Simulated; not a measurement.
The numbers below are computed, except where a source is named.
Cm VIII, 89 electrons, occupied as [Hg] 5f5 6p4.

Level of theory: scalar-relativistic Kohn-Sham, r2SCAN, spin-unpolarised, spherical densities, finite nucleus; meta-GGA in the generalised Kohn-Sham scheme; Fermi nuclear charge, rms radius 5.8153 fm (a radial shooting solver on a logarithmic mesh with Libxc functionals).

Energy parts (Ry):
total: -62382.6638
kinetic: 74659.4076
electron-nucleus: -158469.1686
Hartree: 22440.2034
exchange-correlation: -1013.1062

Orbitals (lengths in bohr, moments of r in powers of bohr; <r^-3> diverges for s and p1/2):
| orbital | occ. | eigenvalue (Ry) | <r> | <r^-3> |
|---|---|---|---|---|
| 1s | 2 | -9476.708 | 0.01280 | - |
| 2s | 2 | -1810.055 | 0.05370 | - |
| 2p | 6 | -1482.221 | 0.05065 | 57070 |
| 3s | 2 | -469.7965 | 0.1386 | - |
| 3p | 6 | -379.4127 | 0.1438 | 14110 |
| 3d | 10 | -305.7314 | 0.1312 | 1501 |
| 4s | 2 | -128.6081 | 0.2987 | - |
| 4p | 6 | -99.03376 | 0.3233 | 3797 |
| 4d | 10 | -70.85094 | 0.3348 | 372.0 |
| 4f | 14 | -41.69148 | 0.3274 | 84.50 |
| 5s | 2 | -34.60704 | 0.6142 | - |
| 5p | 6 | -25.27125 | 0.6909 | 938.7 |
| 5d | 10 | -15.75031 | 0.7966 | 77.97 |
| 5f | 5 | -6.86625 | 1.065 | 10.60 |
| 6s | 2 | -10.39670 | 1.283 | - |
| 6p | 4 | -7.81640 | 1.501 | 197.4 |

The highest occupied level is 5f at -93.420 eV. The density falls to 0.001 e/bohr^3 at r = 2.94 bohr.

Timing: the run behind this needed 0.2 s of wall time on one thread (processor not recorded).
